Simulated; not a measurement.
`C[CH2][Al]([OH])[F]` + CH₄ → `C[CH2][Al]([CH3])[OH]` + H–F  (formal exchange of groups at the Al–F bond)

Isolated molecules relaxed with PBE0-D4/def2-TZVP; ΔE leaves out vibrations. CBS: MP2 limit from def2 TZ/QZ plus the TZ coupled-cluster correction, frozen cores. This one scheme is used for every species. DFT in def2-TZVPP. One conformer a species, not always the lowest.

| level | ΔE (eV) |
| --- | --- |
| r2SCAN0-D4 | 2.10 |
| r2SCAN0 | 2.11 |
| LC-ωPBE | 2.08 |
| HF/def2-SVP | 2.30 |
| MP2/def2-SVP | 2.23 |
| MP2/def2-TZVPP | 2.08 |
| HF/def2-QZVPP | 2.29 |
| SCS-MP2/def2-QZVPP | 2.13 |

Task: What does CCSD(T)/CBS give? (An estimate is asked.)

Result: Computed: +2.05 eV. The listed levels differ from it by 0.05, 0.06, 0.03, 0.25, 0.18, 0.03, 0.24, 0.08 eV.

Largest T1 diagnostic among the species: 0.011.

The D4 term adds −0.05 eV with B3LYP and −0.03 eV with PBE0; it sums over pairs of atoms, weighted by their polarisabilities, and B3LYP, whose exchange is more repulsive, gets the larger term. At CCSD(T), def2-SVP lies +0.15 eV from the extrapolated value and def2-TZVPP +0.01 eV. In def2-TZVPP, CCSD(T) changes the Hartree–Fock value by −0.21 eV (the triples alone add −0.03 eV) and MP2 changes it by −0.20 eV.

B3LYP here is the variant with VWN-RPA as its local correlation; programs differ in this.

CCSD(T)/CBS has its own doubt, a few kJ/mol and more with outer-core shells, so smaller differences from it don't rank the levels.

Wall-clock times of runs on species here (2 to 14 atoms): PBE0-D4/def2-TZVPP single point (4 runs), 0.15 to 2.9 s each; CCSD(T)/def2-TZVPP single point (4 runs), 0.25 s to 2.1 min each. They ran on 2 to 4 threads of Arm Neoverse V2 (where recorded). Some hosts were shared with other jobs. The program was a development build.
